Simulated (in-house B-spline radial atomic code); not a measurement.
Ionising Bh VII (Bh6+) with different functionals

Computed with an all-electron radial atomic-structure program (B-spline basis): scalar-relativistic (spin-free X2C) Hamiltonian, Fermi nucleus of rms radius 5.97332 fm, spin-polarised at highest spin, spherical fractional occupations for the functionals, the average over the highest-spin determinants for Hartree-Fock. The ionisation energy is the difference of two self-consistent energies, [Rn] 5f14 6d1 → [Rn] 5f14, without Breit or QED terms; ε is the level of the shell that loses the electron (its least bound occupied spin orbital). There is no spin-orbit coupling in this Hamiltonian.

Hybrids are left out here: with spherical fractional occupations of an open shell their exact exchange keeps a self-interaction that integer-occupation calculations don't have.

| method | rung | ΔSCF (eV) | -ε(6d) (eV) |
| --- | --- | --- | --- |
| Hartree-Fock | Hartree-Fock | 72.64 | 72.96 |
| LDA VWN5 | LDA | 74.15 | 67.74 |
| LDA PW92 | LDA | 74.14 | 67.73 |
| LDA exchange-only | LDA | 72.63 | 66.30 |
| PBE | GGA | 73.74 | 67.34 |
| PBEsol | GGA | 73.76 | 67.39 |
| BLYP | GGA | 73.77 | 67.32 |
| RPBE | GGA | 73.61 | 67.21 |
| PW91 | GGA | 73.86 | 67.45 |
| BP86 | GGA | ? | ? |
| AM05 | GGA | 73.75 | 67.39 |
| OLYP | GGA | 73.80 | 67.37 |
| TPSS | meta-GGA | 73.49 | 67.13 |
| SCAN | meta-GGA | 74.00 | 67.68 |
| r2SCAN | meta-GGA | 73.25 | 67.07 |
| revTPSS | meta-GGA | ? | ? |

**Question.** What does revTPSS give?

**Answer.** ΔSCF 73.45 eV, and -ε(6d) = 67.11 eV.

**Question.** What does BP86 give?

**Answer.** ΔSCF 73.76 eV, and -ε(6d) = 67.42 eV.

**Question.** How do they compare with the NIST value?

**Answer.** NIST lists 74.9 eV ± 0.5 (semi-empirical, ground level to ground level). Errors run from -2.27 to -0.75 eV; LDA VWN5 is closest (-0.75 eV), though others lie within the uncertainty of it, and part of that can be cancellation, since the calculations leave out spin-orbit coupling, Breit-QED terms, multiplet and fine-structure energies. Hartree-Fock also lacks correlation.

Timing: 16 timed runs behind this took 0.42 to 0.76 s of wall time each (median 0.52 s), on one thread (processor not recorded).
